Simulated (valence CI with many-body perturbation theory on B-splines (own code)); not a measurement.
## E1 transitions of Og³⁷⁺

Level of theory: relativistic CI+MBPT: three valence electrons over a frozen Dirac-Fock core [Xe] 4f14 5d10, a basis of 8 s, 8 p, 9 d, 9 f, 6 g, 3 h, 2 i functions for each j, with the one-electron correlation potential Σ1, the two-electron term Σ2, the three-electron term Σ3, Breit, model QED; selected CI, second order for the rest (own B-spline code, finite nucleus).

No measured spectrum was set against this ion. As an estimate, large intervals hold to a few tenths of a per cent, small ones and those within an open d or f shell to about a per cent. The start configuration was taken from a lighter ion of the sequence.

Lines 151 to 194 of 194 in falling wavelength, among levels below 499860 cm⁻¹, chosen from the strongest by gf and those to the six lowest levels. Wavelengths and rates use the calculated energies. Electric multipoles are in the length gauge, E1 and E2 with the static RPA response of the core. Weak lines are less certain than strong ones. Lines between different terms over intervals too small for the method are left out, as are lines whose strength nearly cancels. The highest levels of a list are the least certain.

Levels are named by their leading jj configuration (3d3/2^4 stands for four electrons in 3d with j = 3/2), which in mixed levels can hold well under half, so a name can repeat and another be missing. Letters in brackets count levels of one name in rising energy.

| λ vac (Å) | Upper | Lower | A (s⁻¹) | log gf | Branch % |
| --- | --- | --- | --- | --- | --- |
| 325.0 | (5f5/2 5f7/2 6s) J=7/2 [a] | (5f5/2^3) J=5/2 | 2.23e+03 | -6.55 | 0.2 |
| 317.3 | (5f7/2^2 6s) J=13/2 | (5f5/2^2 5f7/2) J=11/2 [b] | 3.34e+05 | -4.15 | 18.3 |
| 315.2 | (5f5/2 5f7/2 6s) J=5/2 [a] | (5f5/2^3) J=5/2 | 2.58e+04 | -5.64 | 1.5 |
| 314.5 | (5f7/2^2 6s) J=11/2 | (5f5/2^2 5f7/2) J=9/2 [b] | 2.46e+05 | -4.36 | 5.5 |
| 313.4 | (5f7/2^2 6s) J=7/2 | (5f5/2^2 5f7/2) J=9/2 [b] | 5.15e+04 | -5.22 | 1.3 |
| 310.0 | (5f5/2 5f7/2 6s) J=7/2 [b] | (5f5/2^3) J=5/2 | 1.88e+05 | -4.66 | 6.1 |
| 306.6 | (5f7/2^2 6s) J=13/2 | (5f5/2^2 5f7/2) J=15/2 | 6.22e+04 | -4.91 | 3.4 |
| 303.0 | (5f7/2^2 6s) J=9/2 | (5f5/2^2 5f7/2) J=7/2 [b] | 6.52e+04 | -5.05 | 3.8 |
| 299.1 | (5f7/2^2 6s) J=7/2 | (5f5/2^2 5f7/2) J=5/2 [b] | 1.60e+05 | -4.77 | 4.1 |
| 295.8 | (5f5/2 5f7/2 6s) J=5/2 [a] | (5f5/2^3) J=3/2 | 4.57e+05 | -4.44 | 26.3 |
| 294.6 | (5f5/2 5f7/2 6s) J=3/2 [a] | (5f5/2^3) J=5/2 | 8.46e+05 | -4.36 | 40.2 |
| 294.5 | (5f5/2 5f7/2 6s) J=5/2 [b] | (5f5/2^3) J=5/2 | 1.99e+05 | -4.81 | 7.4 |
| 293.0 | (5f7/2^2 6s) J=13/2 | (5f5/2^2 5f7/2) J=13/2 | 6.15e+05 | -3.96 | 33.8 |
| 291.1 | (5f7/2^2 6s) J=9/2 | (5f5/2^2 5f7/2) J=7/2 [a] | 1.36e+05 | -4.76 | 8.0 |
| 285.7 | (5f7/2^2 6s) J=5/2 | (5f5/2^2 5f7/2) J=3/2 [b] | 1.60e+05 | -4.93 | 3.9 |
| 284.9 | (5f7/2^2 6s) J=5/2 | (5f5/2^2 5f7/2) J=5/2 [b] | 1.00e+05 | -5.14 | 2.4 |
| 283.5 | (5f5/2 5f7/2 6s) J=11/2 [a] | (5f5/2^3) J=9/2 | 3.46e+04 | -5.30 | 7.5 |
| 282.8 | (5f5/2 5f7/2 6s) J=3/2 [b] | (5f5/2^3) J=5/2 | 1.11e+06 | -4.28 | 16.2 |
| 281.5 | (5f5/2 5f7/2 6s) J=9/2 [a] | (5f5/2^3) J=9/2 | 7.78e+03 | -6.03 | 1.3 |
| 281.0 | (5f7/2^2 6s) J=11/2 | (5f5/2^2 5f7/2) J=13/2 | 1.77e+06 | -3.60 | 39.3 |
| 281.0 | (5f7/2^2 6s) J=7/2 | (5f5/2^2 5f7/2) J=7/2 [a] | 4.59e+05 | -4.36 | 11.8 |
| 280.1 | (5f7/2^2 6s) J=9/2 | (5f5/2^2 5f7/2) J=9/2 [a] | 4.74e+05 | -4.25 | 27.8 |
| 278.9 | (5f7/2^2 6s) J=7/2 | (5f5/2^2 5f7/2) J=5/2 [a] | 6.77e+04 | -5.20 | 1.7 |
| 278.8 | (5f5/2 5f7/2 6s) J=7/2 [a] | (5f5/2^3) J=9/2 | 3.99e+05 | -4.43 | 37.5 |
| 277.6 | (5f5/2 5f7/2 6s) J=3/2 [a] | (5f5/2^3) J=3/2 | 5.51e+04 | -5.59 | 2.6 |
| 277.5 | (5f5/2 5f7/2 6s) J=5/2 [b] | (5f5/2^3) J=3/2 | 1.36e+03 | -7.03 | 0.1 |
| 271.9 | (5f5/2 5f7/2 6s) J=9/2 [b] | (5f5/2^3) J=9/2 | 1.15e+06 | -3.89 | 57.9 |
| 271.4 | (5f7/2^2 6s) J=11/2 | (5f5/2^2 5f7/2) J=9/2 [a] | 1.86e+04 | -5.61 | 0.4 |
| 270.7 | (5f7/2^2 6s) J=7/2 | (5f5/2^2 5f7/2) J=9/2 [a] | 1.35e+06 | -3.93 | 34.8 |
| 270.1 | (5f7/2^2 6s) J=13/2 | (5f5/2^2 5f7/2) J=11/2 [a] | 6.39e+03 | -6.01 | 0.4 |
| 267.8 | (5f7/2^2 6s) J=9/2 | (5f5/2^2 5f7/2) J=11/2 [a] | 3.07e+04 | -5.48 | 1.8 |
| 267.7 | (5f5/2 5f7/2 6s) J=7/2 [b] | (5f5/2^3) J=9/2 | 1.58e+06 | -3.87 | 51.5 |
| 267.1 | (5f5/2 5f7/2 6s) J=3/2 [b] | (5f5/2^3) J=3/2 | 1.99e+06 | -4.07 | 29.1 |
| 267.0 | (5f7/2^2 6s) J=5/2 | (5f5/2^2 5f7/2) J=3/2 [a] | 1.12e+05 | -5.14 | 2.7 |
| 266.5 | (5f7/2^2 6s) J=5/2 | (5f5/2^2 5f7/2) J=5/2 [a] | 6.87e+05 | -4.36 | 16.6 |
| 260.3 | (5f5/2 5f7/2 6s) J=1/2 | (5f5/2^3) J=3/2 | 1.24e+06 | -4.60 | 17.4 |
| 259.9 | (5f7/2^2 6s) J=11/2 | (5f5/2^2 5f7/2) J=11/2 [a] | 3.24e+05 | -4.40 | 7.2 |
| 252.7 | (5f5/2 5f7/2 6s) J=11/2 [b] | (5f5/2^3) J=9/2 | 1.36e+05 | -4.81 | 6.6 |
| 232.2 | (5f7/2^2 6s) J=7/2 | (5f5/2^3) J=5/2 | 5.38e+02 | -7.46 | 0.0 |
| 223.6 | (5f7/2^2 6s) J=5/2 | (5f5/2^3) J=5/2 | 9.31e+03 | -6.38 | 0.2 |
| 213.7 | (5f7/2^2 6s) J=5/2 | (5f5/2^3) J=3/2 | 6.06e+03 | -6.60 | 0.1 |
| 213.1 | (5f7/2^2 6s) J=9/2 | (5f5/2^3) J=9/2 | 2.67e+04 | -5.74 | 1.6 |
| 208.1 | (5f7/2^2 6s) J=11/2 | (5f5/2^3) J=9/2 | 2.31e+03 | -6.74 | 0.1 |
| 207.6 | (5f7/2^2 6s) J=7/2 | (5f5/2^3) J=9/2 | 1.32e+03 | -7.17 | 0.0 |

The run behind this took 2.8 min on one thread of Intel Xeon Platinum 8488C (Sapphire Rapids). The host was shared, so the time is rough.
